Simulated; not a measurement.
Problem. These are the eigenvalues of the occupied orbitals of an atom or ion with whole-number occupations (eV). Method: scalar-relativistic Kohn-Sham, BLYP, spin-polarised, spherical densities, finite nucleus; Fermi nuclear charge, rms radius of each element as measured or else 0.836 A^(1/3) + 0.57 fm; computed with a radial shooting solver on a logarithmic mesh with Libxc functionals.

1s: -121235.4
2s: -28890.24
2p: -25453.12

Which element is it, and in what charge state? The configuration may be excited. Open shells, if any, are filled with parallel spins first.

Solution. Z = 91, protactinium, charge +81: Pa81+ in [Ne]. The list shows which subshells hold electrons but not how many an open one holds; the 1s level, -4455.3 hartree, gives Z - s = 94.4 by -(Z - s)^2/2, which with screening and relativity narrows Z to a few neighbours, and the depths of the outer levels then fix element, charge and occupations together.

Run time: the run behind this needed 0.09 s of wall time on one thread (processor not recorded).
